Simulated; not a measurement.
Correlation energies of C3H8Zn, SMILES `C[CH2][Zn][CH3]` by basis set

Cartesian coordinates in Å:
```
C -1.271 1.622 0.460
C 0.139 1.316 -0.047
Zn 0.579 -0.582 -0.209
C 1.015 -2.470 -0.370
H -1.448 1.203 1.454
H -1.458 2.699 0.530
H -2.041 1.209 -0.199
H 0.292 1.783 -1.027
H 0.881 1.778 0.614
H 0.218 -3.017 -0.880
H 1.157 -2.927 0.614
H 1.937 -2.614 -0.941
```

The species carries charge 0 and has multiplicity 1. Correlated methods include outer-core shells of Zn, which these sets cover unevenly. Scalar relativity is left out up to krypton. All single points use the PBE0-D4/def2-TZVP geometry. It is one conformer, not always the lowest. Frozen core, restricted reference.

```csv
basis,HF (Eh),MP2 corr.
def2-SVP,-1895.70990,-0.82528
def2-TZVPP,-1896.08174,-1.39177
def2-QZVPP,-1896.12882,-1.47183
```

(1) Estimate the CCSD correlation energy and the (T) correction in each basis where they were run (hartree).

## Answers

(1) 
```json
{"basis": "def2-SVP", "CCSD corr.": "-0.84430", "(T)": "-0.02535"}
{"basis": "def2-TZVPP", "CCSD corr.": "-1.34486", "(T)": "-0.04100"}
```

Wall times of runs on this molecule (12 atoms): PBE0-D4/def2-QZVPP single point, 3.2 s; PBE0-D4/def2-TZVP vibrational analysis, 99 s. They ran on one NVIDIA H100 GPU, with 2 threads of AMD EPYC 7R13. The hosts and some GPUs were shared with other jobs. The program was a development build.
